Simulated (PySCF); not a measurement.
Species: C5H7F2NOSi.
Numbering: `[N:1]#[C:2][Si@@H:3]1[CH2:4][C@H:5]([F:6])[O:7][CH2:8][C@@H:9]1[F:10]` (hydrogens: H11 on Si3; H12, H13 on C4; H14 on C5; H15, H16 on C8; H17 on C9)

Structure used (PBE0-D3(BJ)/def2-SVP), in Å, numbered top down from 1:
```
atom  x, y, z in Å
N1    -0.200    3.254    1.124
C2    -0.071    2.400    0.350
Si3    0.145    1.040   -0.896
C4    -1.327   -0.132   -0.884
C5    -1.293   -1.047    0.336
F6    -1.591   -0.293    1.445
O7    -0.092   -1.703    0.519
C8     1.017   -0.912    0.897
C9     1.545   -0.080   -0.270
F10    2.648    0.634    0.147
H11    0.391    1.680   -2.215
H12   -1.259   -0.755   -1.791
H13   -2.289    0.401   -0.923
H14   -2.053   -1.842    0.261
H15    0.763   -0.255    1.746
H16    1.797   -1.610    1.235
H17    1.851   -0.767   -1.081
```

Linear response at B3LYP/def2-SVPD (PySCF, frozen core in the response, non-relativistic).

Static isotropic polarisability: 89.33 au (13.24 Å³), principal values 83.7, 87.1, 97.2 au.

Task: What is the polarisability at 1064 nm and at the sodium D line?

Result: 90.00 au at 1064 nm (+0.8 %), 91.58 au at 589.3 nm (+2.5 %). The rise at 589.3 nm is 3.35 times that at 1064 nm; a pure ω² law gives 3.26. The lowest singlet lies at 195 nm, shorter than both wavelengths.

Task: What is the isotropic C6 coefficient between two such molecules, C6 = (3/π)∫α(iω)² dω?

Result: 3485 au (Eh·bohr⁶) by a ten-point quadrature over imaginary frequencies, which is 2080 eV·Å⁶ or 201 J·nm⁶/mol.

Task: Which effective excitation energy ω̄ makes London's formula C6 = (3/4)α²ω̄ exact here?

Result: ω̄ = 4·C6/(3α²) = 0.582 Eh = 15.8 eV. A one-pole form α(ω) = α/(1 − ω²/ω̄²) fitted to the 1064 nm value gives 13.5 eV. London's choice of the ionisation energy (10.35 eV, ΔSCF at the same level) gives C6 = 2280 au, 35 % too low.

Task: How many electrons N does the Slater–Kirkwood formula C6 = (3/4)·√N·α^(3/2) need to give this C6?

Result: N = (4·C6/3)²/α³ = 30.3; the species has 84 electrons in all.

Task: What molar refraction at the D line follows from R = (4π/3)·N_A·α′, with α′ the polarisability volume?

Result: α′ = 13.57 Å³ gives R = 34.23 cm³/mol, for isolated, non-vibrating species.

Task: What does −C6/R⁶ come to at R = 12 Å between centres?

Result: -67 J/mol. This is the leading, orientation-averaged term; C8 and higher terms are left out.

Task: The lowest 10 singlets have (eV, f): 6.36, 0.011; 6.58, 0.007; 6.76, 0.023; 6.91, 0.029; 7.00, 0.005; 7.32, 0.017; 7.45, 0.004; 7.53, 0.010; 7.69, 0.032; 7.75, 0.009. What share of the static polarisability do they carry in the sum over states α = Σ f/ω²?

Result: 2.13 au, 2.4 % of α; the largest term, 0.45 au, is that of the state at 6.91 eV. Their oscillator strengths add up to 0.15. Higher states carry the rest.

Task: What n − 1 at the D line would an ideal gas of it have at 273.15 K and 1 atm (2.6868 × 10¹⁹ cm⁻³), by n − 1 = 2π·N·α′?

Result: 22.91 × 10⁻⁴, a formal value whether or not that pressure can be reached.

Task: What three-body coefficient follows from the one-pole estimate C9 = (3/4)·α·C6?

Result: 234000 au. This is an estimate from the two numbers above, not a computed integral.

On Arm Neoverse N1, one thread, shared host with 64 logical CPUs at a one-minute load of 56, this took 14 min (with the writing of density and orbital grids) and 1.2 GiB of memory at its peak. This is the whole response run at B3LYP/def2-SVPD, SCF included.

One conformer stands for the species.
